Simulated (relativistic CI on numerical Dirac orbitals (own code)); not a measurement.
## Fr LX: q coefficients and field-shift factors

These numbers are calculated, not measured: Dirac-Coulomb-Breit CI, KLI orbitals optimised for each configuration, derivatives by finite differences, unscaled Slater integrals, QED left out (own radial code, finite nucleus).

Configurations in the expansion (outside the closed core [Ne] 3s2): 3p⁶3d¹⁰, 3p⁶3d⁹4s, 3p⁶3d⁹4p, 3p⁶3d⁹4d, 3p⁵3d¹⁰4s, 3p⁶3d⁹4f, 3p⁵3d¹⁰4p, 3p⁶3d⁸4s². Levels of other configurations are missing.

With x = (α/α₀)² − 1 an excitation energy changes as ω = ω₀ + qx; K = 2q/ω₀ is the relative enhancement. Terms are leading LS components, so labels can repeat. The field-shift factor is F = δν/δ⟨r²⟩ for the transition from the lowest level.

Lowest level 3p⁶3d¹⁰ ¹S0.

```csv
Level,ω₀ (cm⁻¹),q (cm⁻¹),F (GHz/fm²)
3p⁶3d⁹4s ³D3,19031068,-3.777e+06,9440
3p⁶3d⁹4s ¹D2,19050992,-3.772e+06,9430
3p⁶3d⁹4p ³P°2,20102729,-3.509e+06,1310
3p⁶3d⁹4p ³F°3,20114015,-3.512e+06,1300
3p⁶3d⁹4s ³D1,20198624,-2.583e+06,9500
3p⁶3d⁹4s ³D2,20210485,-2.582e+06,9500
3p⁶3d⁹4p ³F°2,21269077,-2.321e+06,1370
3p⁶3d⁹4p ³D°1,21305609,-2.31e+06,1370
3p⁶3d⁹4p ³F°4,22059506,-905700,439
3p⁶3d⁹4p ¹D°2,22076357,-908600,465
3p⁶3d⁹4p ¹P°1,22088293,-907100,474
3p⁶3d⁹4p ³D°3,22111084,-901600,440
3p⁶3d⁹4p ³P°0,23194503,294800,508
```

At this charge energies of transitions that change n are usually good to better than 1 %, and those within a shell (Δn = 0) to a few per cent.

(1) Which transition from the lowest level has the largest |K|?

## Answers

(1) 3p⁶3d⁹4s ³D3 at 19031068 cm⁻¹, K = -0.397.
